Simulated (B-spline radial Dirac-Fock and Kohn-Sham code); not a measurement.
Kohn-Sham estimates against Dirac-Fock for the levels of Hs¹⁰³⁺

System: Hs¹⁰³⁺ in the configuration 1s2 2s2 2p1 (predicted ground configuration).

The density-functional columns are spherical, spin-unpolarised Dirac-Kohn-Sham results without Breit or QED terms: −ε is minus the orbital energy of the initial state and ΔSCF the difference of two total energies. The reference in the last column comes from ΔSCF Dirac-Fock with Breit, self-energy and vacuum polarisation, finite nucleus, configuration average. All numbers are from a radial B-spline solver, in eV; a selection of levels is shown. The Kohn-Sham columns are given as differences from the reference. For the 1s level of heavy atoms much of the gap between ΔSCF and the reference is the Breit and QED part, -1141.2 eV here; for other levels the error of the functional can be larger.

```
    level  LDA −ε − DF  LDA ΔSCF − DF  Dirac-Fock
   K (1s)        +49.4        +1179.8    189178.4
  L1 (2s)        -78.7         +197.0     48488.1
L2,3 (2p)       -201.2          +85.1     41869.5
```

Values without a named source are computed, but for edge energies of neutral atoms, which are taken from tables.
